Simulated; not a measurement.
Species: Pm3+. Configuration: [Kr] 4d10 4f4 5s1 5p6 6p1 (not the ground configuration). Calculated with a radial shooting solver on a logarithmic mesh with Libxc functionals: Dirac Kohn-Sham, BLYP, spin-unpolarised, spherical densities, finite nucleus; open shells are shared between the two j in proportion to 2j + 1; Fermi nuclear charge, rms radius 4.962 fm.

Unscreened Slater integrals over Kohn-Sham orbitals (hartree). Large and small components are both included.

F0(6p3/2,6p3/2): 0.24462
F2(6p3/2,6p3/2): 0.13457
F0(6p3/2,6p1/2): 0.24888
G2(6p3/2,6p1/2): 0.13594
F0(6p3/2,4f7/2): 0.32099
F2(6p3/2,4f7/2): 0.053512
G2(6p3/2,4f7/2): 0.014624
G4(6p3/2,4f7/2): 0.013527
F0(6p3/2,4f5/2): 0.32121
F2(6p3/2,4f5/2): 0.053058
G2(6p3/2,4f5/2): 0.014480
G4(6p3/2,4f5/2): 0.013391
F0(6p1/2,6p1/2): 0.25350
F0(6p1/2,4f7/2): 0.33153
G4(6p1/2,4f7/2): 0.014444
F0(6p1/2,4f5/2): 0.33177
G2(6p1/2,4f5/2): 0.015487
F0(4f7/2,4f7/2): 1.0117
F2(4f7/2,4f7/2): 0.47850
F4(4f7/2,4f7/2): 0.29964
F6(4f7/2,4f7/2): 0.21539
F0(4f7/2,4f5/2): 1.0163
F2(4f7/2,4f5/2): 0.48076
F4(4f7/2,4f5/2): 0.30107
G2(4f7/2,4f5/2): 0.47989
G4(4f7/2,4f5/2): 0.30055
G6(4f7/2,4f5/2): 0.21606
F0(4f5/2,4f5/2): 1.0210
F2(4f5/2,4f5/2): 0.48308
F4(4f5/2,4f5/2): 0.30255

The run behind this needed 0.16 s (wall time) on one thread (processor not recorded).
